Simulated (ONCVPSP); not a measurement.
radon: one change to an ONCV potential, before and after

ONCVPSP 4.0.1 input, shortened (lines: element, Z, core and valence counts, functional; n l f; lmax; l rc ep ncon nbas qcut; lloc lpopt rc5 dvloc0; l nproj debl; icmod fcfact rcfact), PBE, scalar-relativistic:

```
  Rn 86.00   13    2        4      upf
    1    0    2.00
    2    0    2.00
    2    1    6.00
    3    0    2.00
    3    1    6.00
    3    2   10.00
    4    0    2.00
    4    1    6.00
    4    2   10.00
    4    3   14.00
    5    0    2.00
    5    1    6.00
    5    2   10.00
    6    0    2.00
    6    1    6.00
    1
    0    1.75    0.00    3    7    3.00
    1    1.75    0.00    4    7    3.90
    1    5    1.75    0.00
    0    2    1.00
    1    0    1.20
    3    1.75    1.60
```

All-electron outer shells of the reference configuration (PBE, scalar-relativistic, ld1.x):

```csv
shell,level (eV),outermost node (bohr),outermost maximum (bohr)
5p,-127.78,0.45,0.81
5d,-46.27,0.48,0.94
6s,-21.88,0.90,1.64
6p,-7.71,1.04,2.06
```

Change: core correction Teter function, fcfact 4.1, rcfact 1.6.

Cutoffs: the cutoffs (Ha) at which the residual kinetic energy of the hardest occupied pseudo-wave falls to 1 and 0.1 mHa per electron; they do not see the model core or the augmentation charge, which bear on the density cutoff. Errors are all-electron minus pseudo energies relative to the spin-unpolarised reference configuration.

Problem. How do hardness, ghosts and transferability respond?

Solution. The potential gets neither clearly harder nor softer (42 Ha and 75 Ha → 42 Ha and 75 Ha); of the 4 tests that both files solve, the error grows in 4 and shrinks in 0 by more than 15 % and 0.3 meV (median size 53.2 → 96.9 meV); neither file shows a bound ghost. A model core, the more so a compact one, raises the density cutoff, which this test does not measure.

| quantity | base | changed |
| --- | --- | --- |
| cutoff, loose | 42 Ha | 42 Ha |
| cutoff, tight | 75 Ha | 75 Ha |
| bound ghosts | none | none |
| GHOST(+) flags under 300 eV | none | none |
| error for 6s2 6p5, meV [ΔE 11.75 eV] | -19 | -33 |
| error for 6s2 6p4, meV [ΔE 32.13 eV] | -88 | -161 |
| error for 6s2 6p3, meV [ΔE 61.84 eV] | -247 | -444 |
| error for 6s2 6p5.5, meV [ΔE 4.85 eV] | -5.0 | -8.2 |
| s: phases at 1.77 bohr within 0.05 rad from the reference energy up to (Ha; the scan ends near 5) | 3.9 | 3.9 |
| p: phases at 1.77 bohr within 0.05 rad from the reference energy up to (Ha; the scan ends near 5) | 1.8 | 1.8 |
| rms error of d²Exc/dni dnj with the model core, mHa | 1.16 | 2.86 |

Cost: two timed runs behind this took 3.2 s of wall time each, on one thread (processor not recorded).
